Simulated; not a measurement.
Results of a calculation; reference values are marked as such.
Md68+, configuration [Ar] 3d10 4s2 4p3.

Code: a radial shooting solver on a logarithmic mesh with Libxc functionals. Model: non-relativistic Kohn-Sham, LB94 model potential, spin-polarised, spherical densities, point nucleus; open shells are filled with parallel spins first (spin-orbit coupling, left out, can overturn this in heavy ions); relativity is left out, which matters for an element this heavy.

Energy parts (eV):
| part | energy |
|---|---|
| kinetic | 759880.53 |
| electron-nucleus | -1628352.07 |
| Hartree | 118134.92 |
(The LB94 potential has no energy functional, so no total or exchange-correlation energy is given.)

Orbitals (lengths in bohr, moments of r in powers of bohr; <r^-3> diverges for s and p1/2):
[
 {"orbital": "1s up", "occ.": "1", "eigenvalue (eV)": "-126589.3", "<r^2>": "0.0002985", "<r^-3>": "-", "<r^4>": "2.241e-07", "<1/r>": "100.5"},
 {"orbital": "1s down", "occ.": "1", "eigenvalue (eV)": "-126589.0", "<r^2>": "0.0002985", "<r^-3>": "-", "<r^4>": "2.241e-07", "<1/r>": "100.5"},
 {"orbital": "2s up", "occ.": "1", "eigenvalue (eV)": "-25944.98", "<r^2>": "0.004529", "<r^-3>": "-", "<r^4>": "0.00003412", "<1/r>": "23.98"},
 {"orbital": "2s down", "occ.": "1", "eigenvalue (eV)": "-25942.67", "<r^2>": "0.004529", "<r^-3>": "-", "<r^4>": "0.00003412", "<1/r>": "23.98"},
 {"orbital": "2p up", "occ.": "3", "eigenvalue (eV)": "-25337.16", "<r^2>": "0.003313", "<r^-3>": "37950", "<r^4>": "0.00002099", "<1/r>": "24.03"},
 {"orbital": "2p down", "occ.": "3", "eigenvalue (eV)": "-25332.94", "<r^2>": "0.003314", "<r^-3>": "37940", "<r^4>": "0.00002099", "<1/r>": "24.03"},
 {"orbital": "3s down", "occ.": "1", "eigenvalue (eV)": "-9715.052", "<r^2>": "0.02583", "<r^-3>": "-", "<r^4>": "0.0009704", "<1/r>": "9.729"},
 {"orbital": "3s up", "occ.": "1", "eigenvalue (eV)": "-9715.018", "<r^2>": "0.02580", "<r^-3>": "-", "<r^4>": "0.0009684", "<1/r>": "9.739"},
 {"orbital": "3p up", "occ.": "3", "eigenvalue (eV)": "-9423.387", "<r^2>": "0.02333", "<r^-3>": "9178", "<r^4>": "0.0008235", "<1/r>": "9.706"},
 {"orbital": "3p down", "occ.": "3", "eigenvalue (eV)": "-9422.406", "<r^2>": "0.02336", "<r^-3>": "9164", "<r^4>": "0.0008255", "<1/r>": "9.698"},
 {"orbital": "3d up", "occ.": "5", "eigenvalue (eV)": "-8890.887", "<r^2>": "0.01737", "<r^-3>": "1688", "<r^4>": "0.0005038", "<1/r>": "9.640"},
 {"orbital": "3d down", "occ.": "5", "eigenvalue (eV)": "-8889.518", "<r^2>": "0.01739", "<r^-3>": "1687", "<r^4>": "0.0005049", "<1/r>": "9.636"},
 {"orbital": "4s up", "occ.": "1", "eigenvalue (eV)": "-4986.952", "<r^2>": "0.09224", "<r^-3>": "-", "<r^4>": "0.01163", "<1/r>": "5.078"},
 {"orbital": "4s down", "occ.": "1", "eigenvalue (eV)": "-4977.913", "<r^2>": "0.09185", "<r^-3>": "-", "<r^4>": "0.01155", "<1/r>": "5.100"},
 {"orbital": "4p up", "occ.": "3", "eigenvalue (eV)": "-4853.330", "<r^2>": "0.08916", "<r^-3>": "3298", "<r^4>": "0.01104", "<1/r>": "5.042"},
 {"orbital": "4p down", "occ.": "0", "eigenvalue (eV)": "-4845.649", "<r^2>": "0.08871", "<r^-3>": "3337", "<r^4>": "0.01095", "<1/r>": "5.067"},
 {"orbital": "4d up", "occ.": "0", "eigenvalue (eV)": "-4621.588", "<r^2>": "0.08075", "<r^-3>": "596.0", "<r^4>": "0.009394", "<1/r>": "4.967"},
 {"orbital": "4d down", "occ.": "0", "eigenvalue (eV)": "-4617.666", "<r^2>": "0.08021", "<r^-3>": "602.9", "<r^4>": "0.009283", "<1/r>": "4.991"},
 {"orbital": "5s up", "occ.": "0", "eigenvalue (eV)": "-3049.488", "<r^2>": "0.2421", "<r^-3>": "-", "<r^4>": "0.07782", "<1/r>": "3.142"},
 {"orbital": "5s down", "occ.": "0", "eigenvalue (eV)": "-3042.097", "<r^2>": "0.2426", "<r^-3>": "-", "<r^4>": "0.07812", "<1/r>": "3.135"}
]

The highest occupied level is 4p up at -4853.3 eV. The density falls to 0.001 e/bohr^3 at r = 0.72 bohr.

Time and hardware: the run behind this took 0.14 s of wall time on one thread (processor not recorded).
